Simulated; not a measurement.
Reaction (ligand exchange at the Al–C bond): `[CH3][Al]([CH3])[OH]` + H₂S → `[CH3][Al]([OH])[SH]` + CH₄

Calculated with an electronic-structure code (gas phase, PBE0-D4/def2-TZVP geometries, no zero-point term in ΔE). CBS: MP2 limit from def2 TZ/QZ plus the TZ coupled-cluster correction, frozen cores. This one scheme is used for every species. DFT in def2-TZVPP. B3LYP here is the variant with VWN-RPA as its local correlation; programs differ in this. Each species was taken in one conformer, which may not be the lowest.

Task: Is it downhill or uphill in electronic energy at CCSD(T)/CBS, and by how much? (Estimate.)

Result: Computed: Downhill: ΔE = -125.4 kJ/mol.

Task: What do these levels give: PBE-D4, B3LYP-D4, BHLYP-D4, ωB97X-V, B2PLYP, revPBE, BLYP, r2SCAN0, CAM-B3LYP, CCSD(T)/def2-TZVPP, SCS-MP2/def2-QZVPP, MP2/CBS(def2)? (Estimate.)

Result: The calculation gave: PBE-D4 -123.6, B3LYP-D4 -124.9, BHLYP-D4 -128.8, ωB97X-V -123.7, B2PLYP -125.5, revPBE -123.0, BLYP -120.7, r2SCAN0 -129.3, CAM-B3LYP -121.7, CCSD(T)/def2-TZVPP -123.9, SCS-MP2/def2-QZVPP -127.1, MP2/CBS(def2) -129.6 kJ/mol.

Task: What do rigid-rotor, harmonic-oscillator terms from PBE0-D4/def2-TZVP frequencies (298.15 K, 1 bar) make of the CCSD(T)/CBS value? (Estimate.)

Result: the program gave: ΔZPE = +10.3 kJ/mol, ΔH = -116.0 kJ/mol, ΔS = -30 J/(mol·K), ΔG = -106.9 kJ/mol. Modes under 50 cm⁻¹ make the entropy rough.

Largest T1 diagnostic among the species: 0.011.

From BLYP to BHLYP (50 % exact exchange), in def2-TZVPP and without D4, ΔE moves by −5.8 kJ/mol. Leaving LDA and LC-ωPBE aside and taking each functional with its dispersion term where it has one, the values, not all of them listed here, spread over 7.3 kJ/mol, from r2SCAN0-D4 to ωB97M-V. In def2-TZVPP, CCSD(T) changes the Hartree–Fock value by +7.4 kJ/mol (the triples alone add −0.4 kJ/mol) and MP2 changes it by +3.1 kJ/mol.

Wall-clock times of runs on species here (3 to 11 atoms): PBE-D4/def2-TZVPP single point (4 runs), 0.2 to 5.5 s each; r2SCAN0-D4/def2-TZVPP single point (4 runs), 0.5 to 11 s each; BHLYP-D4/def2-TZVPP single point (4 runs), 0.25 to 75 s each; CCSD(T)/def2-QZVPP single point (2 runs), 4.8 to 8 s each; CCSD(T)/def2-TZVPP single point (4 runs), 0.3 s to 3.5 min each; PBE0-D4/def2-TZVP vibrational analysis (4 runs), 1.7 s to 4.7 min each. They ran on 2 threads (processor not recorded). The program was a development build.
